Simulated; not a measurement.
Reactions of CH$_{8}$GeO$_{2}$Si, SMILES `CO[SiH2][O][GeH3]`.

Computed with an electronic-structure code on PBE0-D4/def2-TZVP structures; ΔE is electronic, products minus reactants. CBS: MP2 limit from def2 TZ/QZ plus the TZ coupled-cluster correction, frozen cores. This one scheme is used for every species. DFT in def2-TZVPP. B3LYP here is the variant with VWN-RPA as its local correlation; programs differ in this. Elements past krypton have def2 core potentials. For Ge, Te outer-core shells are correlated without core-valence functions, which leaves a few kJ/mol of doubt a bond. Scalar relativity is left out up to krypton. Each species was taken in one conformer, which may not be the lowest.

```tsv
reaction	B3LYP-D4 (kJ/mol)	HF/CBS(def2) (kJ/mol)
`CO[SiH2][O][GeH3]` + `O[SiH2]N[SiH3]` → `CO[SiH2]N[SiH2]O` + `[SiH3][O][GeH3]`	2	11
`CO[SiH2][O][GeH3]` + `[SH][GeH3]` → `CO[SiH2][S][GeH3]` + `[OH][GeH3]`	54	80
`CO[SiH2][O][GeH3]` + silanol → `CO[SiH2]O[SiH3]` + `[OH][GeH3]`	-6	-5
`CO[SiH2][O][GeH3]` + `[F][GeH2][AlH2]` → `CO[SiH2][AlH2]` + `[F][GeH2][O][GeH3]`	101	104
`CO[SiH2][O][GeH3]` + `C=C=C[SiH3]` → `C=C=[CH][GeH3]` + `CO[SiH2]O[SiH3]`	-56	-58
`CO[SiH2][O][GeH3]` + `O[SiH](F)[SiH](Cl)Cl` → `Cl[SiH](Cl)[GeH3]` + `CO[SiH2]O[SiH](O)F`	-134	-137
`CO[SiH2][O][GeH3]` + PH₃ → `CO[SiH2]P` + `[OH][GeH3]`	106	132
`CO[SiH2][O][GeH3]` + `B[SiH2]N` → `CO[SiH2][SiH2]N` + `B[O][GeH3]`	-41	-12
`CO[SiH2][O][GeH3]` + `N[Si](O)(O)O` → `O[SiH2][O][GeH3]` + `CO[Si](N)(O)O`	-2	0
`CO[SiH2][O][GeH3]` + `CC[TeH]` → `[GeH3][CH2][TeH]` + `CO[SiH2]OC`	99	113
```

(1) Give the CCSD(T)/CBS values in the same order. (Estimate.)

Largest T1 diagnostic: 0.013, for `B[O][GeH3]`.

Answers

(1) The calculation gave: 3, 52, -5, 98, -59, -141, 105, -32, -2, 98 kJ/mol.

Wall times of runs on species here (4 to 15 atoms): PBE0-D4/def2-TZVPP single point (28 runs), 0.4 to 4.8 s each on 2 to 4 threads, plus one NVIDIA H100 GPU for 5 of the runs; PBE0-D4/def2-TZVP vibrational analysis (16 runs), 8.5 s to 3.5 min each on 2 to 4 threads. They ran on various AMD EPYC, Arm Neoverse and Intel Xeon processors (where recorded). Some hosts and some GPUs were shared, so the times are rough. The program was a development build.
